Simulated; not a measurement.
Input (B3LYP-D3(BJ)/def2-TZVP):

Input:
```yaml
crystal:
  periodic: [false, false, false]
  atoms:
    - {symbol: C, position_ang: [-1.21975165, -0.09660467, 0.10658521]}
    - {symbol: Si, position_ang: [0.60074938, 0.08457571, -0.13028404]}
    - {symbol: H, position_ang: [-1.94892057, 0.22509842, -0.62754448]}
    - {symbol: H, position_ang: [-1.64689214, -0.53887639, 1.00270837]}
    - {symbol: H, position_ang: [1.29292919, -1.23491553, -0.11355452]}
    - {symbol: H, position_ang: [1.21090211, 0.94426164, 0.92285586]}
basis:
  gaussian:
    orbitals: def2-TZVP
hamiltonian:
  xc: b3lyp
  dispersion: d3bj
magnetization: {spin_polarized: true, initial_magnetization: 2}
phonons: {temperatures: {t_min: 298.15, t_max: 298.15, t_step: 100}}
```

Output:

```
WARN dft: RAYON_NUM_THREADS=1 ignored (pool sized by the plan → 1); use --threads N
Functional definition: B3LYP
integrals: 0.02 GiB planned
617 factors; their error is unknown
mean field: 0.27 GiB planned
mean field evaluation 1: about -8973.6829 eV, gradient 2.9e1 eV
mean field evaluation 2: about -8970.7429 eV, gradient 3.5e1 eV
mean field evaluation 4: about -8977.9476 eV, gradient 7.5e-1 eV
mean field evaluation 8: about -8977.9719 eV, gradient 1.6e-1 eV
mean field evaluation 16: about -8977.9720 eV, gradient 2.6e-5 eV
mean field -8977.97202567 eV, -329.9343864555 hartree, gradient 2.6e-5 eV, S^2 2.004307; 0 other end points of the search recorded, 0 dependent functions left out
the calculation of the forces begins
reference -8977.97225148 eV, -329.9343947538 hartree; 13, 11 occupied and 79, 81 virtual orbitals, 617 factors
these checks for a lower state are left out or cut short: stability, starts, cluster_reference, orbital_swaps, neighbouring_geometries, increment
integrals: 0.02 GiB planned
617 factors; their error is unknown
mean field: 0.27 GiB planned
mean field -8977.97187037 eV, -329.9343807483 hartree, gradient 2.5e-6 eV, S^2 2.004304; 0 other end points of the search recorded, 0 dependent functions left out
the calculation of the forces begins
reference -8977.97209618 eV, -329.9343890464 hartree; 13, 11 occupied and 79, 81 virtual orbitals, 617 factors
these checks for a lower state are left out or cut short: stability, starts, cluster_reference, orbital_swaps, neighbouring_geometries, increment
integrals: 0.02 GiB planned
617 factors; their error is unknown
mean field: 0.27 GiB planned
mean field -8977.97186626 eV, -329.9343805972 hartree, gradient 2.5e-6 eV, S^2 2.004309; 0 other end points of the search recorded, 0 dependent functions left out
the calculation of the forces begins
reference -8977.97209208 eV, -329.9343888957 hartree; 13, 11 occupied and 79, 81 virtual orbitals, 617 factors
these checks for a lower state are left out or cut short: stability, starts, cluster_reference, orbital_swaps, neighbouring_geometries, increment
integrals: 0.02 GiB planned
617 factors; their error is unknown
mean field: 0.27 GiB planned
mean field evaluation 32: about -8977.9517 eV, gradient 1.7e-1 eV
mean field -8977.97193446 eV, -329.9343831036 hartree, gradient 1.7e-6 eV, S^2 2.004305; 0 other end points of the search recorded, 0 dependent functions left out
the calculation of the forces begins
reference -8977.97216026 eV, -329.9343914014 hartree; 13, 11 occupied and 79, 81 virtual orbitals, 617 factors
these checks for a lower state are left out or cut short: stability, starts, cluster_reference, orbital_swaps, neighbouring_geometries, increment
integrals: 0.02 GiB planned
617 factors; their error is unknown
mean field: 0.27 GiB planned
mean field -8977.97196649 eV, -329.9343842804 hartree, gradient 1.7e-6 eV, S^2 2.004308; 0 other end points of the search recorded, 0 dependent functions left out
the calculation of the forces begins
reference -8977.97219231 eV, -329.9343925791 hartree; 13, 11 occupied and 79, 81 virtual orbitals, 617 factors
these checks for a lower state are left out or cut short: stability, starts, cluster_reference, orbital_swaps, neighbouring_geometries, increment
integrals: 0.02 GiB planned
617 factors; their error is unknown
mean field: 0.27 GiB planned
mean field -8977.97198737 eV, -329.9343850478 hartree, gradient 2.5e-6 eV, S^2 2.004310; 0 other end points of the search recorded, 0 dependent functions left out
the calculation of the forces begins
reference -8977.97221322 eV, -329.9343933478 hartree; 13, 11 occupied and 79, 81 virtual orbitals, 617 factors
these checks for a lower state are left out or cut short: stability, starts, cluster_reference, orbital_swaps, neighbouring_geometries, increment
[...]
mean field evaluation 64: about -8977.9517 eV, gradient 1.8e-1 eV
mean field -8977.97192128 eV, -329.9343826193 hartree, gradient 1.3e-6 eV, S^2 2.004303; 0 other end points of the search recorded, 0 dependent functions left out
the calculation of the forces begins
reference -8977.97214708 eV, -329.9343909169 hartree; 13, 11 occupied and 79, 81 virtual orbitals, 617 factors
these checks for a lower state are left out or cut short: stability, starts, cluster_reference, orbital_swaps, neighbouring_geometries, increment
integrals: 0.02 GiB planned
617 factors; their error is unknown
mean field: 0.27 GiB planned
mean field -8977.97196383 eV, -329.9343841829 hartree, gradient 1.3e-6 eV, S^2 2.004312; 0 other end points of the search recorded, 0 dependent functions left out
the calculation of the forces begins
reference -8977.97218967 eV, -329.9343924823 hartree; 13, 11 occupied and 79, 81 virtual orbitals, 617 factors
these checks for a lower state are left out or cut short: stability, starts, cluster_reference, orbital_swaps, neighbouring_geometries, increment
integrals: 0.02 GiB planned
617 factors; their error is unknown
mean field: 0.27 GiB planned
mean field -8977.97195602 eV, -329.9343838958 hartree, gradient 2.8e-6 eV, S^2 2.004301; 0 other end points of the search recorded, 0 dependent functions left out
the calculation of the forces begins
reference -8977.97218180 eV, -329.9343921930 hartree; 13, 11 occupied and 79, 81 virtual orbitals, 617 factors
these checks for a lower state are left out or cut short: stability, starts, cluster_reference, orbital_swaps, neighbouring_geometries, increment
integrals: 0.02 GiB planned
617 factors; their error is unknown
mean field: 0.27 GiB planned
mean field -8977.97198450 eV, -329.9343849424 hartree, gradient 1.6e-6 eV, S^2 2.004303; 0 other end points of the search recorded, 0 dependent functions left out
the calculation of the forces begins
reference -8977.97221032 eV, -329.9343932410 hartree; 13, 11 occupied and 79, 81 virtual orbitals, 617 factors
these checks for a lower state are left out or cut short: stability, starts, cluster_reference, orbital_swaps, neighbouring_geometries, increment
integrals: 0.02 GiB planned
617 factors; their error is unknown
mean field: 0.27 GiB planned
mean field -8977.97200994 eV, -329.9343858774 hartree, gradient 1.5e-6 eV, S^2 2.004310; 0 other end points of the search recorded, 0 dependent functions left out
the calculation of the forces begins
reference -8977.97223574 eV, -329.9343941754 hartree; 13, 11 occupied and 79, 81 virtual orbitals, 617 factors
these checks for a lower state are left out or cut short: stability, starts, cluster_reference, orbital_swaps, neighbouring_geometries, increment
integrals: 0.02 GiB planned
617 factors; their error is unknown
mean field: 0.27 GiB planned
mean field evaluation 96: about -8977.9518 eV, gradient 1.8e-1 eV
mean field -8977.97192557 eV, -329.9343827767 hartree, gradient 1.2e-6 eV, S^2 2.004303; 0 other end points of the search recorded, 0 dependent functions left out
the calculation of the forces begins
reference -8977.97215132 eV, -329.9343910730 hartree; 13, 11 occupied and 79, 81 virtual orbitals, 617 factors
these checks for a lower state are left out or cut short: stability, starts, cluster_reference, orbital_swaps, neighbouring_geometries, increment
integrals: 0.02 GiB planned
617 factors; their error is unknown
mean field: 0.27 GiB planned
mean field -8977.97194209 eV, -329.9343833840 hartree, gradient 1.8e-6 eV, S^2 2.004310; 0 other end points of the search recorded, 0 dependent functions left out
the calculation of the forces begins
reference -8977.97216796 eV, -329.9343916844 hartree; 13, 11 occupied and 79, 81 virtual orbitals, 617 factors
these checks for a lower state are left out or cut short: stability, starts, cluster_reference, orbital_swaps, neighbouring_geometries, increment
integrals: 0.02 GiB planned
617 factors; their error is unknown
mean field: 0.27 GiB planned
mean field -8977.97199788 eV, -329.9343854340 hartree, gradient 1.7e-6 eV, S^2 2.004307; 0 other end points of the search recorded, 0 dependent functions left out
the calculation of the forces begins
reference -8977.97222366 eV, -329.9343937313 hartree; 13, 11 occupied and 79, 81 virtual orbitals, 617 factors
these checks for a lower state are left out or cut short: stability, starts, cluster_reference, orbital_swaps, neighbouring_geometries, increment
integrals: 0.02 GiB planned
617 factors; their error is unknown
mean field: 0.27 GiB planned
mean field -8977.97202485 eV, -329.9343864252 hartree, gradient 1.3e-6 eV, S^2 2.004307; 0 other end points of the search recorded, 0 dependent functions left out
the calculation of the forces begins
reference -8977.97225068 eV, -329.9343947245 hartree; 13, 11 occupied and 79, 81 virtual orbitals, 617 factors
these checks for a lower state are left out or cut short: stability, starts, cluster_reference, orbital_swaps, neighbouring_geometries, increment
integrals: 0.02 GiB planned
617 factors; their error is unknown
mean field: 0.27 GiB planned
mean field -8977.97202266 eV, -329.9343863446 hartree, gradient 1.7e-6 eV, S^2 2.004307; 0 other end points of the search recorded, 0 dependent functions left out
the calculation of the forces begins
reference -8977.97224848 eV, -329.9343946433 hartree; 13, 11 occupied and 79, 81 virtual orbitals, 617 factors
these checks for a lower state are left out or cut short: stability, starts, cluster_reference, orbital_swaps, neighbouring_geometries, increment
integrals: 0.02 GiB planned
617 factors; their error is unknown
mean field: 0.27 GiB planned
mean field evaluation 128: about -8977.9518 eV, gradient 1.6e-1 eV
mean field -8977.97199657 eV, -329.9343853861 hartree, gradient 1.4e-6 eV, S^2 2.004306; 0 other end points of the search recorded, 0 dependent functions left out
the calculation of the forces begins
reference -8977.97222237 eV, -329.9343936840 hartree; 13, 11 occupied and 79, 81 virtual orbitals, 617 factors
these checks for a lower state are left out or cut short: stability, starts, cluster_reference, orbital_swaps, neighbouring_geometries, increment
integrals: 0.02 GiB planned
617 factors; their error is unknown
mean field: 0.27 GiB planned
mean field -8977.97197924 eV, -329.9343847490 hartree, gradient 2.1e-6 eV, S^2 2.004305; 0 other end points of the search recorded, 0 dependent functions left out
the calculation of the forces begins
reference -8977.97220503 eV, -329.9343930467 hartree; 13, 11 occupied and 79, 81 virtual orbitals, 617 factors
these checks for a lower state are left out or cut short: stability, starts, cluster_reference, orbital_swaps, neighbouring_geometries, increment
integrals: 0.02 GiB planned
617 factors; their error is unknown
mean field: 0.27 GiB planned
mean field -8977.97198744 eV, -329.9343850504 hartree, gradient 2.0e-6 eV, S^2 2.004308; 0 other end points of the search recorded, 0 dependent functions left out
the calculation of the forces begins
reference -8977.97221326 eV, -329.9343933492 hartree; 13, 11 occupied and 79, 81 virtual orbitals, 617 factors
these checks for a lower state are left out or cut short: stability, starts, cluster_reference, orbital_swaps, neighbouring_geometries, increment
integrals: 0.02 GiB planned
617 factors; their error is unknown
mean field: 0.27 GiB planned
mean field -8977.97201836 eV, -329.9343861869 hartree, gradient 1.4e-6 eV, S^2 2.004307; 0 other end points of the search recorded, 0 dependent functions left out
the calculation of the forces begins
reference -8977.97224418 eV, -329.9343944853 hartree; 13, 11 occupied and 79, 81 virtual orbitals, 617 factors
these checks for a lower state are left out or cut short: stability, starts, cluster_reference, orbital_swaps, neighbouring_geometries, increment
integrals: 0.02 GiB planned
617 factors; their error is unknown
mean field: 0.27 GiB planned
mean field -8977.97202595 eV, -329.9343864655 hartree, gradient 1.3e-6 eV, S^2 2.004306; 0 other end points of the search recorded, 0 dependent functions left out
the calculation of the forces begins
reference -8977.97225175 eV, -329.9343947637 hartree; 13, 11 occupied and 79, 81 virtual orbitals, 617 factors
Total energy: -8978.13288245 eV, -329.9402978328 hartree
Atom 0 at    -1.219752    -0.096605     0.106585 Å, force    -0.000640     0.000003    -0.000057 eV/Å
Atom 1 at     0.600749     0.084576    -0.130284 Å, force     0.001568     0.000137    -0.000164 eV/Å
Atom 2 at    -1.948921     0.225098    -0.627544 Å, force    -0.000189    -0.000118     0.000233 eV/Å
Atom 3 at    -1.646892    -0.538876     1.002708 Å, force    -0.000165    -0.000015     0.000019 eV/Å
Atom 4 at     1.292929    -1.234916    -0.113555 Å, force    -0.000283    -0.000101    -0.000062 eV/Å
Atom 5 at     1.210902     0.944262     0.922856 Å, force    -0.000291     0.000094     0.000031 eV/Å
Dipole moment:    -0.151758    -0.011112     0.011354 e Å
Vibrations: 346.55 544.46 567.59 665.18 745.31 806.43 933.14 1392.62 2159.30 2176.39 3109.17 3204.52 cm⁻¹, zero-point energy 1.032210 eV
```
